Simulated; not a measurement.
System: CHNO, charge 0, singlet. CHNO (isocyanic acid, SMILES N=C=O).
B3LYP-D3(BJ)/def2-TZVP minimum from the program:
```
C
O 1 1.1640
N 1 1.2097 2 172.93
H 3 1.0049 1 125.93 2 -180.00
```
Charge 0, spin multiplicity 1.

Atomisation energy term by term, kcal/mol (programs: the program). Radicals and triplets start from unrestricted determinants; spin-orbit coupling is neglected. Correlated methods leave the cores frozen. Rows without X2C or -DK are non-relativistic. CBS(X,Y): correlation extrapolated as X^-3, Hartree-Fock from the larger set (Q,5: extrapolated as (X+1)exp(-9√X)). A bracket is a step between two methods taken in the basis named. 'core' is core correlation in cc-pwCVTZ, 'X2C' scalar relativity in cc-pVTZ-DK, both at CCSD(T). For partners of very few electrons the exact lower level stands in for a higher one.

| term | basis | kcal/mol |
|---|---|---|
| Hartree-Fock | CBS(cc-pVQZ,cc-pV5Z) | 268.77 |
| CCSD correlation | CBS(cc-pVQZ,cc-pV5Z) | 148.89 |
| (T) | CBS(cc-pVQZ,cc-pV5Z) | 14.64 |
| CCSDT(Q) - CCSD(T) | cc-pVTZ | 0.44 |
| CCSDTQ - CCSDT(Q) | cc-pVDZ | -0.19 |
| core correlation | cc-pwCVTZ | 2.20 |
| scalar relativity | X2C, cc-pVTZ-DK | -0.55 |
| minus zero-point energy | B3LYP-D3(BJ)/def2-TZVP, harmonic | -13.37 |
| sum: D0 |  | 420.8 |

The step beyond CCSD(T) by other levels: CCSDTQ in cc-pVDZ 0.86; CCSDT(Q) in cc-pVDZ 1.05 kcal/mol.
